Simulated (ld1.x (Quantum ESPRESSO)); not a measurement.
# Scattering properties, RRKJ potential for gallium (Ga)

```json
{
 "Element": "Ga (Z = 31)",
 "Generator": "ld1.x (Quantum ESPRESSO) 7.5",
 "Type": "norm-conserving RRKJ (Kleinman–Bylander form)",
 "Functional": "PBE",
 "Relativity": "fully relativistic",
 "Frozen core": "[Ne]",
 "Valence charge": "21",
 "Reference configuration": "3s2 3p6 3d10 4s2 4p1",
 "Partial waves": "3s (bound): rc 0.80 bohr; 3p (bound): rc 0.60 bohr; 3d (bound): rc 1.30 bohr",
 "Local potential": "the d channel",
 "Core correction": "none",
 "rho0": "0.02"
}
```

Open shells are filled in proportion to 2j + 1 (rel_dist='average').

Occupied shells without a wave of their own: 4p, 4s. They enter only through the test configuration that unscreens the potential.

The phase is arctan(r·u′/u) with u = r·R(r), unwrapped; energies in Ry, scanned from -13 to 5 Ry. A pole is an energy at which the radial function vanishes at the test radius. The pseudo phase is shifted by a multiple of π to meet the all-electron one at the reference energy, and phase errors are pseudo minus all-electron; the curves can meet again beyond the range given. Levels narrower than the energy grid can be missing from the lists of poles.

| channel | radius (bohr) | reference energy (Ry) | poles, all-electron | poles, pseudo | unbroken range about the reference energy with phases within 0.05 rad | phase error 1 Ry above the reference energy (rad) |
| --- | --- | --- | --- | --- | --- | --- |
| s | 1.40 | -10.88 | -10.54 | -10.54 | below -2.0 | +0.004 |
| p1/2 | 1.40 | -7.44 | -6.97 | -6.96 | below -0.6 | +0.005 |
| p3/2 | 1.40 | -7.18 | -6.67 | -6.66 | below -0.5 | +0.005 |
| d3/2 | 1.40 | -1.43 | -0.51 | -0.43 | -1.6 to 1.9 | +0.020 |
| d5/2 | 1.40 | -1.39 | -0.46 | -0.43 | below 2.1 | +0.009 |

The potential misses its own reference levels by up to 0.8 eV.

Phases in the d3/2 channel:

```csv
E (Ry),all-electron,pseudo
-13.00,1.372,1.375
-12.52,1.368,1.371
-12.04,1.364,1.367
-11.56,1.360,1.363
-11.08,1.355,1.358
-10.60,1.350,1.353
-10.12,1.344,1.348
-9.64,1.338,1.342
-9.16,1.332,1.336
-8.68,1.325,1.329
-8.20,1.317,1.322
-7.72,1.308,1.314
-7.24,1.298,1.304
-6.76,1.287,1.294
-6.28,1.274,1.282
-5.80,1.258,1.267
-5.32,1.239,1.249
-4.84,1.216,1.228
-4.36,1.186,1.199
-3.88,1.144,1.160
-3.40,1.081,1.101
-2.92,0.975,1.000
-2.44,0.747,0.786
-1.96,0.096,0.164
-1.48,-0.960,-0.925
-1.00,-1.397,-1.378
-0.52,-1.569,-1.549
-0.04,-1.662,-1.639
0.44,-1.724,-1.697
0.92,-1.773,-1.740
1.40,-1.816,-1.775
1.88,-1.856,-1.807
2.36,-1.898,-1.837
2.84,-1.944,-1.867
3.32,-1.995,-1.898
3.80,-2.057,-1.932
4.28,-2.134,-1.970
4.76,-2.232,-2.014
```

The calculation behind this needed 2.7 s (wall time) on one thread (processor not recorded).
